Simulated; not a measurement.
Reaction (redistribution): `C=C[Se]CO` + `COB(C)S` → `C[Se]CO` + `C=COB(C)S`

Isolated molecules relaxed with PBE0-D4/def2-TZVP; ΔE leaves out vibrations. CCSD(T)/CBS is the MP2 limit (def2-TZVPP, def2-QZVPP) plus CCSD(T) − MP2 in def2-TZVPP, frozen cores. Functionals use def2-TZVPP. B3LYP here is the variant with VWN-RPA as its local correlation; programs differ in this. For Se outer-core shells are correlated without core-valence functions, which leaves a few kJ/mol of doubt a bond. Scalar relativity is left out up to krypton. Each species was taken in one conformer, which may not be the lowest.

Q: Is it downhill or uphill in electronic energy at CCSD(T)/CBS, and by how much? (Estimate.)

A: Computed: Downhill: ΔE = -4.6 kcal/mol.

Q: What do these levels give: r2SCAN-D4, PBE0-D4, ωB97X-V, ωB97M-V, r2SCAN, B3LYP, SCS-MP2/def2-TZVPP, CCSD(T)/def2-TZVPP, HF/def2-QZVPP, MP2/def2-QZVPP, MP2/CBS(def2), CCSD/CBS(def2)? (Best estimate.)

A: the program gave: r2SCAN-D4 -5.4, PBE0-D4 -5.7, ωB97X-V -5.6, ωB97M-V -5.7, r2SCAN -5.4, B3LYP -5.8, SCS-MP2/def2-TZVPP -4.3, CCSD(T)/def2-TZVPP -4.7, HF/def2-QZVPP -6.3, MP2/def2-QZVPP -4.2, MP2/CBS(def2) -4.2, CCSD/CBS(def2) -4.9 kcal/mol.

Largest T1 diagnostic among the species: 0.013.

In def2-TZVPP, CCSD(T) changes the Hartree–Fock value by +1.7 kcal/mol (the triples alone add +0.3 kcal/mol) and MP2 changes it by +2.0 kcal/mol.

Wall times of runs on species here (10 to 13 atoms): PBE0-D4/def2-TZVPP single point (4 runs), 2.1 to 9.5 s each; PBE0-D4/def2-TZVP vibrational analysis (2 runs), 1.9 to 8.1 min each. They ran on 4 threads of various AMD EPYC, Arm Neoverse and Intel Xeon processors (where recorded). Some hosts were shared with other jobs. The program was a development build.
